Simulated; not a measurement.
Xe IV, configuration [Kr] 4d9 5s2 5p3 6p1 (not the ground configuration).

All-electron calculation, Dirac Kohn-Sham, PBE, spin-unpolarised, spherical densities, finite nucleus; open shells fill j = l - 1/2 first; Fermi nuclear charge, rms radius 4.7859 fm. Program: a radial shooting solver on a logarithmic mesh with Libxc functionals.

Energy parts (Ry):
| part | energy |
|---|---|
| total | -14889.23441 |
| kinetic | 15818.88103 |
| electron-nucleus | -36029.64074 |
| Hartree | 5692.17382 |
| exchange-correlation | -370.64852 |

Orbitals (lengths in bohr, moments of r in powers of bohr):
| orbital | occ. | eigenvalue (Ry) | <r^4> |
|---|---|---|---|
| 1s1/2 | 2 | -2527.990 | 2.435e-06 |
| 2s1/2 | 2 | -396.4764 | 0.0004111 |
| 2p1/2 | 2 | -372.7293 | 0.0002617 |
| 2p3/2 | 4 | -348.8697 | 0.0003164 |
| 3s1/2 | 2 | -84.02489 | 0.01746 |
| 3p1/2 | 2 | -74.15547 | 0.01656 |
| 3p3/2 | 4 | -69.62013 | 0.01916 |
| 3d3/2 | 4 | -52.25986 | 0.01538 |
| 3d5/2 | 6 | -51.30091 | 0.01609 |
| 4s1/2 | 2 | -18.01632 | 0.4799 |
| 4p1/2 | 2 | -14.50214 | 0.5833 |
| 4p3/2 | 4 | -13.58085 | 0.6718 |
| 4d3/2 | 4 | -7.86671 | 1.160 |
| 4d5/2 | 5 | -7.71378 | 1.214 |
| 5s1/2 | 2 | -4.21208 | 14.26 |
| 5p1/2 | 2 | -3.25606 | 22.20 |
| 5p3/2 | 1 | -3.11038 | 25.30 |
| 6p1/2 | 1 | -1.27142 | 466.2 |
| 6p3/2 | 0 | -1.23784 | 510.9 |

The highest occupied level is 6p1/2 at -17.299 eV. Summed over all electrons, <r^2> = 51.30 bohr^2, which gives a Langevin (diamagnetic) susceptibility term of -40.6 x 10^-6 cm^3/mol. The density falls to 0.001 e/bohr^3 at r = 4.73 bohr.

Cost: the calculation behind this needed 0.13 s (wall time) on one thread (processor not recorded).
